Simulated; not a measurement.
Cn XL, 73 electrons, occupied as [Kr] 4d10 4f14 5s2 5p(1/2: 1, 3/2: 4) 5d(3/2: 4, 5/2: 2) (not the ground configuration). Method: Dirac Kohn-Sham, BLYP, spin-unpolarised, spherical densities, finite nucleus; Fermi nuclear charge, rms radius 6.07 fm (estimated from 0.836 A^(1/3) + 0.57 fm); computed with a radial shooting solver on a logarithmic mesh with Libxc functionals.

Unscreened Slater integrals over Kohn-Sham orbitals (cm^-1). Large and small components are both included.

| integral | value |
|---|---|
| F0(5d5/2,5d5/2) | 371740 |
| F2(5d5/2,5d5/2) | 195260 |
| F4(5d5/2,5d5/2) | 135510 |
| F0(5d5/2,5d3/2) | 377350 |
| F2(5d5/2,5d3/2) | 197700 |
| G2(5d5/2,5d3/2) | 196150 |
| G4(5d5/2,5d3/2) | 136230 |
| F0(5d5/2,5p3/2) | 380870 |
| F2(5d5/2,5p3/2) | 200620 |
| G1(5d5/2,5p3/2) | 254520 |
| G3(5d5/2,5p3/2) | 162780 |
| F0(5d5/2,5p1/2) | 402860 |
| G3(5d5/2,5p1/2) | 142010 |
| F0(5d3/2,5d3/2) | 383370 |
| F2(5d3/2,5d3/2) | 201020 |
| F0(5d3/2,5p3/2) | 387070 |
| F2(5d3/2,5p3/2) | 204270 |
| G1(5d3/2,5p3/2) | 258470 |
| G3(5d3/2,5p3/2) | 165880 |
| F0(5d3/2,5p1/2) | 410890 |
| G1(5d3/2,5p1/2) | 242400 |
| F0(5p3/2,5p3/2) | 391170 |
| F2(5p3/2,5p3/2) | 208610 |
| F0(5p3/2,5p1/2) | 415750 |
| G2(5p3/2,5p1/2) | 188630 |
| F0(5p1/2,5p1/2) | 449540 |

The calculation behind this took 0.19 s on one thread (processor not recorded).
